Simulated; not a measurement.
The same group exchange along the group F, Cl, Br, I.

Calculated with an electronic-structure code (gas phase, PBE0-D4/def2-TZVP geometries, no zero-point term in ΔE). CCSD(T)/CBS is the MP2 limit (def2-TZVPP, def2-QZVPP) plus CCSD(T) − MP2 in def2-TZVPP, frozen cores. This one scheme is used for every species. Functionals use def2-TZVPP. Elements past krypton have def2 core potentials. For Br, I outer-core shells are correlated without core-valence functions, which leaves a few kJ/mol of doubt a bond. Scalar relativity is left out up to krypton. Each species was taken in one conformer, which may not be the lowest.

| reaction | ωB97X-V (kJ/mol) | B97M-V (kJ/mol) | CCSD/CBS(def2) (kJ/mol) |
| --- | --- | --- | --- |
| `F[SiH2][SiH3]` + ethane → `CC[SiH2][SiH3]` + H–F | 133 | 139 | 132 |
| `[SiH3][SiH2]Cl` + ethane → `CC[SiH2][SiH3]` + HCl | 102 | 105 | 103 |
| `[SiH3][SiH2]Br` + ethane → `CC[SiH2][SiH3]` + HBr | 102 | 101 | 105 |
| `[SiH3][SiH2]I` + ethane → `CC[SiH2][SiH3]` + HI | 96 | 93 | 102 |

Give the CCSD(T)/CBS values in the same order. (Best estimate.)

Computed: 127, 101, 103, 101 kJ/mol.

Largest T1 diagnostic: 0.012, for `F[SiH2][SiH3]`.

Wall-clock times of runs on species here (2 to 14 atoms): PBE0-D4/def2-TZVPP single point (10 runs), 0.15 to 4.2 s each; PBE0-D4/def2-TZVP vibrational analysis (10 runs), 1.2 s to 3.1 min each. They ran on 2 to 4 threads of AMD EPYC 7R13 or Arm Neoverse V1 (where recorded). Some hosts were shared, so the times are rough. The program was a development build.
